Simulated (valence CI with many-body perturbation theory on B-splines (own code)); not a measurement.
Energy levels of Po²⁺

Level of theory: valence CI with perturbative core correlation (CI+MBPT): four valence electrons over a frozen Dirac-Fock core [Xe] 4f14 5d10, radial functions for each j: 11 s, 11 p, 9 d, 7 f, 5 g, 2 h, 1 i, with the one-electron correlation potential Σ1, the two-electron term Σ2, the three-electron term Σ3, Breit, model QED; selected CI, second order for the rest, scaled by the run's own slope (own B-spline code, finite nucleus).

No measured levels were compared; by estimate levels hold to about 250 cm⁻¹ or 0.2 % of their energy and the worst to 1 %, as in measured heavy ions of charge 2 to 7. Core correlation moves these levels by up to 10000 cm⁻¹, and in measured spectra 5 to 20 % of such shifts remained as error; rates that hang on mixing are uncertain with them. Among the levels kept, up to 280 cm⁻¹ of a level comes from second order outside the variational space, and about a tenth of that is noise between levels of different J, which matters for small intervals.

Levels 46 to 73 of 73, with energies above the lowest level, (6s^2 6p1/2^2) J=0. "Leading %" is the weight of the configuration and term that name the level; weights of strongly mixed levels are sums over their largest components and can fall short. In the jj column 3d3/2^4 stands for four electrons in 3d with j = 3/2. Lifetimes count E1, E2, E3, M1 and M2 decay at the calculated energies, and are blank where another channel may lead or the interval is too uncertain; long ones can be off by a factor of two.

```csv
No.,Configuration,Term,J,E (eV),Leading %,Lifetime,Second component,Leading jj
46,6s2 6p 7d,3P°,2,20.385,39,545 ps,35 % 6s2 6p 7d 3D°,6s^2 6p1/2 7d5/2 (89 %)
47,6s2 6p 7d,3D°,1,20.402,50,412 ps,28 % 6s2 6p 7d 1P°,6s^2 6p1/2 7d3/2 (93 %)
48,6s2 6p 7d,3F°,3,20.429,45,591 ps,27 % 6s2 6p 7d 1F°,6s^2 6p1/2 7d5/2 (94 %)
49,6s 6p3,1D°,2,20.582,38,138 ps,25 % 6s 6p3 3P°,6s 6p3/2^3 (52 %)
50,6s2 6p 7p,1S,0,20.713,44,4.25 ns,24 % 6s2 6p 8p 3P,6s^2 6p3/2 7p3/2 (58 %)
51,6s2 6p 8p,3D,1,20.759,70,14.9 ns,22 % 6s2 6p 8p 1P,6s^2 6p1/2 8p1/2 (94 %)
52,6s2 6p 8p,3P,0,21.067,44,7.85 ns,26 % 6s2 6p 7p 1S,6s^2 6p1/2 8p1/2 (60 %)
53,6s2 6p 8p,3P,1,21.120,48,7.05 ns,27 % 6s2 6p 8p 3S,6s^2 6p1/2 8p3/2 (94 %)
54,6s2 6p 8p,3D,2,21.153,49,8.37 ns,30 % 6s2 6p 8p 1D,6s^2 6p1/2 8p3/2 (94 %)
55,5f 6s2 6p,1F,3,21.784,29,2.43 ns,19 % 6s2 6p 6f 1F,5f5/2 6s^2 6p3/2 (33 %)
56,6s2 6p 6f,3G,3,21.882,64,5.80 ns,13 % 6s2 6p 6f 3F,6s^2 6p1/2 6f5/2 (77 %)
57,6s2 6p 6f,3G,4,21.902,37,5.75 ns,23 % 6s2 6p 6f 3F,6s^2 6p1/2 6f7/2 (82 %)
58,6s2 6p 6f,3D,3,21.919,26,2.82 ns,20 % 6s2 6p 6f 3F,6s^2 6p1/2 6f7/2 (52 %)
59,6s2 6p 6f,3F,2,21.924,39,4.35 ns,21 % 6s2 6p 6f 1D,6s^2 6p1/2 6f5/2 (74 %)
60,5f 6s2 6p,3F,4,21.936,57,1.89 ns,34 % 5f 6s2 6p 3G,5f7/2 6s^2 6p3/2 (61 %)
61,5f 6s2 6p,3G,5,21.981,91,1.87 ns,,5f7/2 6s^2 6p3/2 (91 %)
62,6s 6p3,1P°,1,22.039,50,97.8 ps,24 % 6s 6p3 3S°,6s 6p3/2^3 (73 %)
63,5f 6s2 6p,3D,3,22.192,36,2.10 ns,28 % 5f 6s2 6p 3F,5f7/2 6s^2 6p3/2 (63 %)
64,5f 6s2 6p,3D,2,22.301,49,1.96 ns,29 % 5f 6s2 6p 3F,5f5/2 6s^2 6p3/2 (74 %)
65,5f 6s2 6p,3D,1,22.453,93,1.71 ns,,5f5/2 6s^2 6p3/2 (93 %)
66,5g 6s2 6p,3F°,4,22.497,55,2.76 ns,22 % 5g 6s2 6p 3G°,5g9/2 6s^2 6p1/2 (94 %)
67,5g 6s2 6p,3H°,4,22.501,70,2.72 ns,14 % 5g 6s2 6p 1G°,5g7/2 6s^2 6p1/2 (94 %)
68,5g 6s2 6p,3G°,3,22.502,42,2.77 ns,31 % 5g 6s2 6p 1F°,5g7/2 6s^2 6p1/2 (96 %)
69,5g 6s2 6p,3H°,5,22.502,38,2.79 ns,32 % 5g 6s2 6p 1H°,5g9/2 6s^2 6p1/2 (96 %)
70,6s2 6p 9s,3P°,0,22.535,96,1.37 ns,,6s^2 6p1/2 9s (96 %)
71,6s2 6p 9s,3P°,1,22.548,64,1.16 ns,31 % 6s2 6p 9s 1P°,6s^2 6p1/2 9s (96 %)
72,5f 6s2 6p,1G,4,22.551,59,3.07 ns,16 % 5f 6s2 6p 3G,5f5/2 6s^2 6p3/2 (55 %)
73,5f 6s2 6p,1D,2,22.670,58,1.98 ns,22 % 5f 6s2 6p 3D,5f7/2 6s^2 6p3/2 (85 %)
```

Where two levels of one J and parity lie close, their mixing, g and order are uncertain.

The calculation behind this took 8.6 min on one thread of Intel Xeon at 2.3 GHz. The host was shared with other jobs.
